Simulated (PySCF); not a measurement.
Computed with PBE-D3(BJ)/def2-TZVP // CAM-B3LYP-D3(BJ)/def2-SVP run with PySCF. All species are isolated molecules in the gas phase. One relaxed conformer stands for a flexible species; it need not be the lowest. 

Reference species (SMILES): `C[CH2][In]([O]C)[O]C` (neutral, multiplicity 1).

```
Quantity          Value
-------------  --------
LUMO           -1.86 eV
HOMO–LUMO gap   3.72 eV
```

Changed species: `[O]([In]([O]C)[O]C)C` (0 of 3 OCH3 replaced by C2H5; the reference has 1 of 3 OCH3 replaced by C2H5).

Problem. What does the change do to the LUMO and HOMO–LUMO gap?

Solution. the LUMO falls by 0.95 eV, to -2.81 eV; the HOMO–LUMO gap falls by 0.47 eV, to 3.25 eV.
